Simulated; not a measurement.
`C/[C]([GaH2])=C\[S][AlH2]` + `[OH][SbH2]` → `[GaH2][O][SbH2]` + `C/C=C\[S][AlH2]`  (ligand exchange at a Ga–C bond)

Computed with an electronic-structure code on PBE0-D4/def2-TZVP structures; ΔE is electronic, products minus reactants. CCSD(T)/CBS adds triple-zeta CCSD(T) − MP2 to the extrapolated MP2 energy (def2 sets, frozen cores). Double bonds are as drawn, so ΔE can hold a change between cis and trans. Functionals use def2-TZVPP. B3LYP here is the variant with VWN-RPA as its local correlation; programs differ in this. Elements past krypton have def2 core potentials. For Ga, Sb outer-core shells are correlated without core-valence functions, which leaves a few kJ/mol of doubt a bond. Scalar relativity is left out up to krypton. Each species was taken in one conformer, which may not be the lowest.

`C/[C]([GaH2])=C\[S][AlH2]`:

```xyz
14

C    -0.525   -1.045   -0.266
C     0.481    0.036   -0.523
Ga    2.292   -0.379   -1.123
C     0.222    1.347   -0.373
S    -1.296    2.103    0.122
Al   -1.790    0.602    1.657
H    -0.307   -1.603    0.648
H    -0.544   -1.781   -1.075
H    -1.563   -0.659   -0.222
H     3.260    0.832   -1.357
H     2.728   -1.869   -1.360
H     0.991    2.079   -0.605
H    -0.633    0.083    2.600
H    -3.317    0.254    1.877
```

`[OH][SbH2]`:

Z-matrix (Å, degrees):
```
Sb
O 1 1.974
H 1 1.713 2 94.3
H 1 1.713 2 94.3 3 90.9
H 2 0.960 1 109.6 3 134.5
```

`[GaH2][O][SbH2]`:

```xyz
7

Ga    0.121   -1.383    0.510
O    -0.859   -0.336   -0.553
Sb   -0.551    1.485   -1.192
H     1.499   -0.811    0.983
H    -0.528   -2.766    0.825
H    -0.830    2.274    0.315
H     1.146    1.538   -0.888
```

`C/C=C\[S][AlH2]`:

Cartesian coordinates in Å:
```
C 1.484 -0.214 0.492
C 0.471 0.805 0.111
C -0.824 0.854 0.497
S -1.709 -0.443 1.322
Al -1.403 -0.860 -0.847
H 2.219 0.258 1.154
H 2.030 -0.583 -0.379
H 1.034 -1.055 1.018
H 0.831 1.658 -0.461
H -1.403 1.734 0.226
H -0.316 -1.933 -1.252
H -2.414 -0.221 -1.882
```

Question: Is it downhill or uphill in electronic energy at CCSD(T)/CBS, and by how much? (Best estimate.)

Answer: Computed: Downhill: ΔE = -79.1 kJ/mol.

Question: What do these levels give: PBE-D4, r2SCAN-D4, PBE0-D4, B3LYP-D4, B2PLYP, PBE0, B3LYP, CCSD/def2-TZVPP, CCSD(T)/def2-TZVPP, MP2/def2-QZVPP, HF/CBS(def2), MP2/CBS(def2)? (Estimate.)

Answer: the program gave: PBE-D4 -74.8, r2SCAN-D4 -84.8, PBE0-D4 -77.9, B3LYP-D4 -78.7, B2PLYP -86.7, PBE0 -81.2, B3LYP -84.3, CCSD/def2-TZVPP -84.3, CCSD(T)/def2-TZVPP -83.0, MP2/def2-QZVPP -82.5, HF/CBS(def2) -97.7, MP2/CBS(def2) -80.5 kJ/mol.

Largest T1 diagnostic among the species: 0.016.

In def2-TZVPP, CCSD(T) changes the Hartree–Fock value by +13.4 kJ/mol (the triples alone add +1.3 kJ/mol) and MP2 changes it by +12.1 kJ/mol. The D4 term adds +5.6 kJ/mol with B3LYP and +3.3 kJ/mol with PBE0; it sums over pairs of atoms, weighted by their polarisabilities, and B3LYP, whose exchange is more repulsive, gets the larger term.

Wall times of runs on species here (5 to 14 atoms): PBE-D4/def2-TZVPP single point (4 runs), 1.2 to 3.2 s each on 2 to 4 threads, plus one NVIDIA H100 GPU for one of the runs; r2SCAN-D4/def2-TZVPP single point (4 runs), 2.4 to 6.5 s each on 2 to 4 threads, plus one NVIDIA H100 GPU for one of the runs; B3LYP-D4/def2-TZVPP single point (4 runs), 1.4 to 6.5 s each on 2 to 4 threads, plus one NVIDIA H100 GPU for one of the runs; MP2/def2-QZVPP single point (4 runs), 4.6 to 30 s each on 2 to 4 threads, plus one NVIDIA H100 GPU for one of the runs; CCSD(T)/def2-TZVPP single point (4 runs), 8 s to 2.9 min each on 2 to 4 threads, plus one NVIDIA H100 GPU for one of the runs; PBE0-D4/def2-TZVP vibrational analysis (3 runs), 27 s to 2.1 min each on 2 threads, plus one NVIDIA H100 GPU for one of the runs. They ran on various AMD EPYC, Arm Neoverse and Intel Xeon processors. The hosts and some GPUs were shared, and the program was a development build.
